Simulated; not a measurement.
Trial structure: Neopentasilane, multiplicity 3.

```xyz
17

Si    -0.3965    -0.8871    -2.1295
Si     0.0257     0.0157    -0.0145
Si    -0.0027     2.3342    -0.1091
Si    -1.6515    -0.7114     1.4745
Si     2.0812    -0.7479     0.7808
H     -1.7038    -0.4209    -2.6613
H     -0.4252    -2.3402    -2.1370
H      0.5858    -0.5045    -3.1072
H      0.2782     2.9529     1.2033
H     -1.3185     2.8949    -0.5836
H      1.0196     2.8375    -1.0326
H     -3.0204    -0.2647     1.0458
H     -1.7481    -2.1864     1.5604
H     -1.4987    -0.1985     2.8398
H      2.1572    -2.2340     0.8956
H      3.2129    -0.3030    -0.1061
H      2.4049    -0.2365     2.0806
```
Charge 0, spin multiplicity 3.

Calculation: PBE0/def2-TZVP, unrestricted.

After 34 energy evaluations the energy has fallen by 65.7 kcal/mol and it ends as separated H9Si4 + H3Si (closest contact H7···H16 3.6 Å), SMILES [SiH3].[SiH3][Si]([SiH3])[SiH3]. Against the intended bonding: No longer counted as bonds: Si2–Si5 (2.33 → 4.04 Å). The end point (Cs): very flat minimum (lowest mode 15 cm⁻¹; its symmetry is not resolved).

Final geometry:
```xyz
17

Si    -0.3820    -0.6183    -2.2066
Si    -0.4097     0.5036    -0.1678
Si    -0.3639     2.8282    -0.2602
Si    -1.6971    -0.4442     1.5235
Si     2.4541    -2.1069     0.9642
H     -1.6724    -0.4718    -2.9373
H     -0.1360    -2.0669    -1.9748
H      0.7051    -0.0713    -3.0619
H     -0.0935     3.3759     1.0959
H     -1.6564     3.3899    -0.7434
H      0.7133     3.2693    -1.1861
H     -3.1558    -0.2751     1.2706
H     -1.4028    -1.8993     1.6177
H     -1.3689     0.2032     2.8219
H      3.5018    -3.0779     1.3776
H      2.8867    -1.3252    -0.2239
H      2.0774    -1.2130     2.0905
```

At this level the state lies 70.1 kcal/mol above the end found at multiplicity 1. At the end point <S²> = 2.01. Which piece holds the spin is not read from the run. Distances between the pieces and their soft modes are only loosely converged. Bonds are judged by distance (1.2 times the sum of covalent radii, 1.32 for bridging hydrogen, 1.5 where pieces are held stiffly; atoms across a flat four-ring of two O, N, S or halogen bridges, and doubly bridged s-block atoms, are not joined).
